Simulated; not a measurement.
Consider the redistribution: `[AlH2][O][SiH2][SiH3]` + `[AlH2][S][AlH][SiH3]` → `[SiH3][AlH][S][SiH3]` + `[AlH2][O][SiH2][AlH2]`.

Gas-phase electronic energies from the program, PBE0-D4/def2-TZVP geometries. CCSD(T)/CBS adds triple-zeta CCSD(T) − MP2 to the extrapolated MP2 energy (def2 sets, frozen cores). DFT in def2-TZVPP. One conformer a species, not always the lowest. Close contacts that the SMILES don't draw, and that count in the energies: H···Al 2.01 Å in `[AlH2][S][AlH][SiH3]`.

(1) Is it downhill or uphill in electronic energy at CCSD(T)/CBS, and by how much? (Best estimate.)

(2) What do these levels give: LDA (SPW92), revPBE-D4, BLYP-D4, ωB97X-V, PBE0, MP2/def2-QZVPP? (An estimate is asked.)

Largest T1 diagnostic among the species: 0.013.

## Answers

(1) The program gave: Uphill: ΔE = +75.3 kJ/mol.

(2) The calculation gave: LDA (SPW92) 89.7, revPBE-D4 76.4, BLYP-D4 68.2, ωB97X-V 73.1, PBE0 77.5, MP2/def2-QZVPP 76.9 kJ/mol.

In def2-TZVPP, CCSD(T) changes the Hartree–Fock value by +19.1 kJ/mol (the triples alone add +3.5 kJ/mol) and MP2 changes it by +21.1 kJ/mol. The D4 term adds +3.1 kJ/mol with B3LYP and +1.4 kJ/mol with PBE0; it sums over pairs of atoms, weighted by their polarisabilities, and B3LYP, whose exchange is more repulsive, gets the larger term.

B3LYP here is the variant with VWN-RPA as its local correlation; programs differ in this.

Wall times of runs on species here (10 to 11 atoms): BLYP-D4/def2-TZVPP single point (4 runs), 1.9 to 6 s each; PBE0-D4/def2-TZVPP single point (4 runs), 3.3 to 8.5 s each; MP2/def2-QZVPP single point (4 runs), 18 to 48 s each; CCSD(T)/def2-TZVPP single point (4 runs), 77 s to 10 min each. They ran on 2 to 4 threads of Arm Neoverse V1 or Arm Neoverse V2. The hosts were shared, so the times are rough. The program was a development build.
